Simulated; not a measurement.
Saddle point of C2H5BF2, closed shell (C₂H₅BF₂ ([CH3][CH2][B]([F])[F]) → BHF₂ ([F][BH][F]) + C₂H₄ (C=C); bonds formed: B1–H4; bonds broken: B1–C2, C3–H4), PBE0-D4/def2-TZVP structure:

```
10
angstrom
B -0.5192 0.6931 0.4368
C 0.9938 -0.2137 0.0751
C -0.0639 -0.7568 -0.6356
H -1.4394 0.1397 -0.2474
F -0.3518 1.9712 -0.0193
F -0.7998 0.5129 1.7628
H 1.6649 0.4826 -0.4080
H 1.3102 -0.6716 1.0018
H -0.5725 -1.6484 -0.2871
H -0.2224 -0.5089 -1.6789
```

Energies are electronic, without zero-point energy. Barriers and step energies count from the start structure reached by relaxing down the imaginary mode; all methods use the PBE0-D4 structures, on which another method's saddle can fall below an end. Program: an electronic-structure code. Basis: def2-TZVPP, with def2-QZVPP for the basis limit. Cores are frozen in the correlated methods. B3LYP uses VWN-RPA correlation. Extrapolation: Hartree–Fock as exp(−7.88 √X), correlation as X^−2.97.

```tsv
method	barrier (kcal/mol)	step energy (kcal/mol)
SPW92	52.69	43.52
PBE-D4	54.76	35.71
BLYP-D4	57.36	29.42
r2SCAN-D4	57.46	36.49
B97M-V	60.01	36.37
PBE0-D4	58.65	38.37
B3LYP-D4	60.25	32.28
r2SCAN0-D4	60.18	38.40
BHLYP-D4	64.63	34.59
CAM-B3LYP-D4	62.08	34.87
wB97X-V	61.37	36.86
wB97M-V	60.20	35.14
B2PLYP	?	32.96
PBE-QIDH	?	39.09
RPA on PBE	60.05	31.86
HF	71.95	30.56
MP2	?	35.31
CCSD	64.14	33.84
CCSD(T)	62.00	33.40
```

**Question.** Fill in the withheld barriers. (Judge from chemistry; the value comes from the calculation.)

**Answer.** The calculation gives: MP2 62.39; PBE-QIDH 61.87; B2PLYP 61.60 kcal/mol. Each is the energy of the saddle less that of the start structure, by the same method.

For comparison, the barrier by CCSD(T) at an estimated basis limit (MP2 extrapolated from triple and quadruple zeta, plus CCSD(T) − MP2 in triple zeta) is 62.16 kcal/mol.

T1 diagnostic: at most 0.013.

Labels in which every atom is bracketed show which atoms are joined, not bond orders.

For scale, one of the runs: CCSD(T)/def2-TZVPP, 225 basis functions, launched by `dft run in.yaml --threads 4 --pin off --events-out ev --progress --plain --max-ram 9574MiB`. The run took 76 s on 4 CPU threads of an Intel Xeon (shared host), with 4 GiB of host memory at its peak.
